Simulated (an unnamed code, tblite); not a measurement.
Spin states of C24H34N, each relaxed with r2SCAN-D4/def2-SVP in the unnamed code. Electronic energies in the gas phase.

The xTB rows come from tblite. B3LYP takes the VWN-RPA correlation. Correlated methods freeze 25 core orbitals. The rows differ in basis, and correlated rows in double-zeta sets carry the largest basis error. Single mean-field runs in def2-TZVP are fitted with def2-universal-jkfit. In the quartet geometry the species has come apart into loosely held pieces.

Doublet geometry:

Cartesian coordinates in Å:
```
C -0.256 -1.058 -1.264
C 1.019 1.744 -3.314
C 0.185 -2.577 0.790
C 1.637 0.548 -1.200
C -1.986 -1.743 0.540
C -0.594 1.399 -1.427
C -1.614 -3.525 2.308
C 0.141 -1.967 3.209
C -2.032 -1.133 2.958
C 2.028 1.891 0.963
C -0.377 2.813 0.716
C 1.289 3.025 -1.173
C 0.568 -2.204 -0.646
C -1.732 -1.325 -0.912
C -1.273 -3.067 0.874
C 1.870 0.609 -2.724
C -0.457 1.494 -2.961
N 0.217 0.293 -0.875
C 1.464 3.077 -2.695
C 0.122 -1.390 1.780
C 2.111 1.874 -0.570
C -1.351 -0.824 1.609
C -0.178 2.748 -0.805
C -1.314 -2.429 3.356
C 0.636 2.029 1.477
H -0.173 -1.176 -2.367
H 1.144 1.782 -4.411
H 0.894 -3.346 1.146
H 2.246 -0.255 -0.760
H -3.079 -1.821 0.688
H -1.647 1.229 -1.154
H -1.036 -4.436 2.548
H -2.682 -3.805 2.359
H 0.881 -2.777 3.329
H 0.371 -1.191 3.960
H -3.126 -1.239 2.866
H -1.834 -0.344 3.705
H 2.510 0.987 1.379
H 2.658 2.740 1.319
H -1.402 2.489 0.979
H -0.334 3.889 1.008
H 1.609 3.985 -0.723
H 0.402 -3.093 -1.281
H 1.649 -2.004 -0.708
H -2.067 -2.153 -1.563
H -2.373 -0.471 -1.180
H -1.498 -3.871 0.148
H 1.612 -0.355 -3.196
H 2.941 0.783 -2.930
H -0.819 0.569 -3.442
H -1.089 2.316 -3.342
H 2.521 3.278 -2.946
H 0.869 3.909 -3.113
H 0.893 -0.631 1.590
H 3.171 1.997 -0.860
H -1.369 0.238 1.329
H -0.819 3.518 -1.272
H -1.567 -2.783 4.370
H 0.418 1.739 2.510
```

Quartet geometry (Cs within 0.1 Å):

```xyz
59

C     0.244   -0.216   -0.603
C    -3.278   -2.635   -0.862
C     1.603    1.784   -1.320
C    -2.271   -0.341   -0.823
C     2.728    0.026   -0.244
C    -1.112   -2.149    0.299
C     4.126    1.751   -1.449
C     2.928    3.432   -0.003
C     4.049    1.679    1.070
C    -2.355    1.061    1.338
C    -1.112   -0.873    2.538
C    -3.257   -1.301    1.267
C     0.288    1.014   -1.453
C     1.523   -0.916   -0.271
C     2.842    0.892   -1.510
C    -3.085   -1.341   -1.661
C    -1.895   -3.197   -0.509
N    -0.969   -0.935   -0.509
C    -4.042   -2.322    0.433
C     1.867    2.318    0.108
C    -3.052    0.004    0.470
C     2.627    1.130    0.835
C    -1.861   -1.852    1.622
C     4.204    2.594   -0.153
C    -1.162    0.539    2.064
H    -0.118   -1.718   -2.671
H    -3.842   -3.370   -1.463
H     1.585    2.615   -2.046
H    -2.110    0.574   -1.408
H     3.634   -0.586   -0.086
H    -0.112   -2.542    0.526
H     4.162    2.421   -2.327
H     5.012    1.093   -1.515
H     2.735    4.112   -0.849
H     2.982    4.044    0.914
H     4.804    0.878    1.130
H     4.115    2.273    1.998
H    -2.083    1.941    0.726
H    -3.110    1.441    2.065
H    -0.065   -1.201    2.674
H    -1.570   -0.954    3.551
H    -3.808   -1.075    2.200
H     0.124    0.780   -2.532
H    -0.525    1.715   -1.183
H     1.741   -1.746   -0.985
H     1.469   -1.399    0.723
H     2.810    0.300   -2.443
H    -2.548   -1.543   -2.603
H    -4.063   -0.897   -1.919
H    -1.331   -3.441   -1.425
H    -1.994   -4.123    0.084
H    -5.044   -1.922    0.195
H    -4.194   -3.247    1.018
H     0.942    2.631    0.619
H    -4.040    0.396    0.162
H     2.127    0.779    1.752
H    -1.980   -2.814    2.155
H     5.130    3.194   -0.139
H    -0.410    1.247    2.428
```

⟨S²⟩: doublet 0.76 at PBE0-D4/def2-TZVP (pure 0.75), quartet 3.76 at PBE0-D4/def2-TZVP (pure 3.75).

Only these spin states were relaxed. The quartet has fallen apart into loose fragments. The quartet has other bonds than the doublet, so the gap mixes isomer and spin.

```json
{"level": "GFN1-xTB", "quartet − doublet (kJ/mol)": "503.0", "lowest of these": "doublet"}
{"level": "GFN2-xTB", "quartet − doublet (kJ/mol)": "430.9", "lowest of these": "doublet"}
{"level": "HF/6-31G", "quartet − doublet (kJ/mol)": "281.2", "lowest of these": "doublet"}
{"level": "HF/def2-SVP", "quartet − doublet (kJ/mol)": "294.9", "lowest of these": "doublet"}
{"level": "PBE-D4/def2-TZVP", "quartet − doublet (kJ/mol)": "357.8", "lowest of these": "doublet"}
{"level": "r2SCAN-D4/def2-TZVP", "quartet − doublet (kJ/mol)": "353.2", "lowest of these": "doublet"}
{"level": "B3LYP-D4/6-31G", "quartet − doublet (kJ/mol)": "362.3", "lowest of these": "doublet"}
{"level": "PBE0-D4/def2-TZVP", "quartet − doublet (kJ/mol)": "364.9", "lowest of these": "doublet"}
{"level": "BHLYP-D4/def2-TZVP", "quartet − doublet (kJ/mol)": "370.7", "lowest of these": "doublet"}
{"level": "PBE-QIDH/def2-TZVP", "quartet − doublet (kJ/mol)": "379.1", "lowest of these": "doublet"}
{"level": "MP2/def2-SVP", "quartet − doublet (kJ/mol)": "390.9", "lowest of these": "doublet"}
```

Change of the quartet − doublet gap on mixing in exact exchange, in kJ/mol: PBE to PBE0 (25 % exact exchange) 7.2.

The xTB methods have no term that favours high spin, so they put low spin too low.

Time and hardware: 22 timed runs behind this (inputs of 59 atoms), on AMD EPYC 7R13, plus one NVIDIA H100 GPU for 18 of the runs. For example: B3LYP-D4/6-31G single point in the unnamed code (2 runs), 4 to 4.2 s each on one NVIDIA H100 GPU, with 4 threads; PBE-D4/def2-TZVP single point in the unnamed code (2 runs), 7.5 to 9 s each on one NVIDIA H100 GPU, with 4 threads; BHLYP-D4/def2-TZVP single point in the unnamed code (2 runs), 8 to 9 s each on one NVIDIA H100 GPU, with 4 threads; r2SCAN-D4/def2-TZVP single point in the unnamed code (2 runs), 9.6 to 11 s each on one NVIDIA H100 GPU, with 4 threads; r2SCAN-D4/def2-SVP relaxation in the unnamed code (2 runs), 74 to 97 s each on one NVIDIA H100 GPU, with 4 threads. The hosts and some GPUs were shared, so the times are rough. The unnamed code was a development build.
